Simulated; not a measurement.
`CCB(S)O[SiH3]` + `CC1BC1` → `CC1([SiH3])BC1` + `CCB(O)S`  (formal exchange of groups at the Si–O bond)

Gas-phase electronic energies from the program, PBE0-D4/def2-TZVP geometries. CCSD(T)/CBS is the MP2 limit (def2-TZVPP, def2-QZVPP) plus CCSD(T) − MP2 in def2-TZVPP, frozen cores. DFT in def2-TZVPP. B3LYP here is the variant with VWN-RPA as its local correlation; programs differ in this. One conformer a species, not always the lowest.

`CCB(S)O[SiH3]`:

Z-matrix (Å, degrees):
```
C
C 1 1.523
H 1 1.092 2 111.6
H 1 1.092 2 111.3 3 120.4
H 1 1.092 2 111.2 3 -120.4
B 2 1.572 1 115.0 3 -179.9
H 2 1.098 1 110.3 3 -57.4
H 2 1.098 1 110.4 3 57.4
O 6 1.356 2 120.2 1 0.7
S 6 1.829 2 121.5 1 -179.4
Si 9 1.648 6 139.2 2 179.5
H 10 1.342 6 95.8 2 -0.1
H 11 1.485 9 111.0 6 3.0
H 11 1.482 9 108.0 6 -117.7
H 11 1.482 9 107.8 6 123.5
```

`CC1BC1`:

```xyz
11

C     1.280   -0.332   -0.456
C    -0.228   -0.290   -0.382
B    -0.993   -0.468    0.925
C    -0.933    0.910    0.276
H     1.657    0.309   -1.259
H     1.641   -1.348   -0.633
H     1.733    0.016    0.477
H    -0.723   -0.649   -1.285
H    -1.329   -1.154    1.832
H    -1.799    1.332   -0.227
H    -0.306    1.674    0.732
```

`CC1([SiH3])BC1`:

Z-matrix (Å, degrees):
```
C
C 1 1.519
H 1 1.094 2 111.3
H 1 1.093 2 111.4 3 119.8
H 1 1.095 2 111.3 3 -119.6
Si 2 1.858 1 115.3 3 -179.4
B 2 1.518 1 121.8 3 -31.8
C 2 1.553 1 119.5 3 38.5
H 6 1.488 2 110.7 1 54.8
H 6 1.490 2 109.9 1 175.0
H 6 1.491 2 110.6 1 -65.6
H 7 1.185 2 148.4 1 -65.2
H 8 1.090 2 116.7 1 -4.1
H 8 1.087 2 118.7 1 135.2
```

`CCB(O)S`:

```xyz
12

C    -1.253    0.824    0.674
C    -0.220    0.510   -0.401
B     0.730   -0.698   -0.080
O     0.586   -1.366    1.094
S     2.037   -1.247   -1.237
H    -1.908   -0.031    0.855
H    -1.880    1.673    0.390
H    -0.773    1.065    1.625
H    -0.717    0.308   -1.359
H     0.404    1.391   -0.598
H     1.199   -2.093    1.228
H     1.795   -0.334   -2.189
```

```json
{"level": "PBE-D4", "ΔE (kcal/mol)": "13.7", "difference from CCSD(T)/CBS": "-3.2"}
{"level": "r2SCAN-D4", "ΔE (kcal/mol)": "16.4", "difference from CCSD(T)/CBS": "-0.5"}
{"level": "PBE0-D4", "ΔE (kcal/mol)": "15.1", "difference from CCSD(T)/CBS": "-1.8"}
{"level": "B3LYP-D4", "ΔE (kcal/mol)": "18.2", "difference from CCSD(T)/CBS": "1.3"}
{"level": "PBE", "ΔE (kcal/mol)": "14.1", "difference from CCSD(T)/CBS": "-2.8"}
{"level": "r2SCAN", "ΔE (kcal/mol)": "16.4", "difference from CCSD(T)/CBS": "-0.5"}
{"level": "B3LYP", "ΔE (kcal/mol)": "18.8", "difference from CCSD(T)/CBS": "1.9"}
{"level": "HF/def2-TZVPP", "ΔE (kcal/mol)": "23.3", "difference from CCSD(T)/CBS": "6.4"}
{"level": "MP2/def2-TZVPP", "ΔE (kcal/mol)": "16.4", "difference from CCSD(T)/CBS": "-0.5"}
{"level": "SCS-MP2/def2-TZVPP", "ΔE (kcal/mol)": "17.9", "difference from CCSD(T)/CBS": "1.0"}
{"level": "CCSD/def2-TZVPP", "ΔE (kcal/mol)": "17.9", "difference from CCSD(T)/CBS": "1.0"}
{"level": "CCSD(T)/def2-TZVPP", "ΔE (kcal/mol)": "16.8", "difference from CCSD(T)/CBS": "-0.1"}
{"level": "HF/def2-QZVPP", "ΔE (kcal/mol)": "23.7", "difference from CCSD(T)/CBS": "6.8"}
{"level": "SCS-MP2/def2-QZVPP", "ΔE (kcal/mol)": "18.1", "difference from CCSD(T)/CBS": "1.2"}
{"level": "HF/CBS(def2)", "ΔE (kcal/mol)": "23.7", "difference from CCSD(T)/CBS": "6.8"}
{"level": "MP2/CBS(def2)", "ΔE (kcal/mol)": "16.5", "difference from CCSD(T)/CBS": "-0.4"}
{"level": "CCSD(T)/CBS", "ΔE (kcal/mol)": "16.9", "difference from CCSD(T)/CBS": "0"}
```

Largest T1 diagnostic among the species: 0.012.

In def2-TZVPP, CCSD(T) changes the Hartree–Fock value by −6.5 kcal/mol (the triples alone add −1.0 kcal/mol) and MP2 changes it by −6.9 kcal/mol. From PBE to PBE0 (25 % exact exchange), in def2-TZVPP and without D4, ΔE moves by +1.3 kcal/mol.

CCSD(T)/CBS has its own doubt, a few kJ/mol and more with outer-core shells, so smaller differences from it don't rank the levels.

Wall-clock times of runs on species here (11 to 15 atoms): PBE-D4/def2-TZVPP single point (4 runs), 2.7 to 5.5 s each on 2 to 4 threads, plus one NVIDIA H100 GPU for one of the runs; PBE0-D4/def2-TZVPP single point (4 runs), 2 to 6.5 s each on 2 to 4 threads, plus one NVIDIA H100 GPU for one of the runs; r2SCAN-D4/def2-TZVPP single point (4 runs), 2.9 to 10 s each on 2 to 4 threads, plus one NVIDIA H100 GPU for one of the runs; PBE0-D4/def2-TZVP relaxation (4 runs), 23 to 51 s each on 2 to 4 threads, plus one NVIDIA H100 GPU for one of the runs; CCSD(T)/def2-TZVPP single point (4 runs), 6 s to 4 min each on 2 to 4 threads, plus one NVIDIA H100 GPU for one of the runs; PBE0-D4/def2-TZVP vibrational analysis (2 runs), 3 to 4 min each on 2 to 4 threads. They ran on various AMD EPYC and Arm Neoverse processors. The hosts and some GPUs were shared with other jobs. The program was a development build.
